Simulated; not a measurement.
Values are calculated unless marked as measured or tabulated.
Problem. Isoelectronic series with 47 electrons, each ion in its NIST ground configuration. Level of theory: scalar-relativistic Kohn-Sham, PBEsol, spin-polarised, spherical densities, finite nucleus; open shells are filled with parallel spins first (spin-orbit coupling, left out, can overturn this in heavy ions); Fermi nuclear charge, rms radius of each element as measured or else 0.836 A^(1/3) + 0.57 fm (a radial shooting solver on a logarithmic mesh with Libxc functionals). Total energies (hartree) and mean radii <r> (bohr):

ion,configuration,E (hartree),4d down,4d up,4p down,4p up
Ag,[Kr] 4d10 5s1,-5313.40200,1.406,1.431,1.000,1.002
In2+,[Kr] 4d10 5s1,-5877.92317,1.160,1.171,0.9209,0.9221
Sb4+,[Kr] 4d10 5s1,-6475.03692,1.008,1.015,0.8498,0.8510
I6+,[Kr] 4d10 5s1,-7104.92747,0.8996,0.9036,0.7877,0.7888
Cs8+,[Kr] 4d10 5s1,-7767.8803,0.8157,0.8186,0.7337,0.7346
La10+,[Kr] 4d10 5s1,-8464.2369,0.7481,0.7503,0.6864,0.6872
Pr12+,[Kr] 4d10 5s1,-9194.3867,0.6921,0.6938,0.6448,0.6455
Pm14+,[Kr] 4d10 5s1,-9958.7487,0.6446,0.6460,0.6079,0.6085
Eu16+,[Kr] 4d10 4f1,-10758.2879,0.6090,0.6088,0.5781,0.5780
Tb18+,[Kr] 4d10 4f1,-11593.1931,0.5728,0.5725,0.5483,0.5482
Ho20+,[Kr] 4d10 4f1,-12463.8412,0.5408,0.5405,0.5213,0.5212
Tm22+,[Kr] 4d10 4f1,-13370.9142,0.5123,0.5121,0.4968,0.4967
Lu24+,[Kr] 4d10 4f1,-14314.9252,0.4868,0.4866,0.4745,0.4743
Ta26+,[Kr] 4d10 4f1,-15296.7005,0.4638,0.4636,0.4540,0.4538
Re28+,[Kr] 4d10 4f1,-16316.8485,0.4429,0.4427,0.4351,0.4349
Ir30+,[Kr] 4d10 4f1,-17376.1488,0.4239,0.4237,0.4176,0.4175
Au32+,[Kr] 4d10 4f1,-18475.4393,0.4064,0.4062,0.4015,0.4013
Tl34+,[Kr] 4d10 4f1,-19615.6042,0.3904,0.3902,0.3865,0.3863
Bi36+,[Kr] 4d10 4f1,-20797.5954,0.3755,0.3753,0.3725,0.3723
At38+,[Kr] 4d10 4f1,-22022.5144,0.3618,0.3616,0.3594,0.3593
Fr40+,[Kr] 4d10 4f1,-23291.0656,0.3490,0.3488,0.3471,0.3470
Pa44+,[Kr] 4d10 4f1,-25965.8421,0.3259,0.3258,0.3248,0.3247

Estimate the row of Ac42+ ([Kr] 4d10 4f1).

Solution. E (hartree) -24605.2754; 4d down 0.3370; 4d up 0.3369; 4p down 0.3356; 4p up 0.3355.

Time and hardware: 23 timed runs behind this needed 0.17 to 0.19 s of wall time each (median 0.18 s), on one thread (processor not recorded).
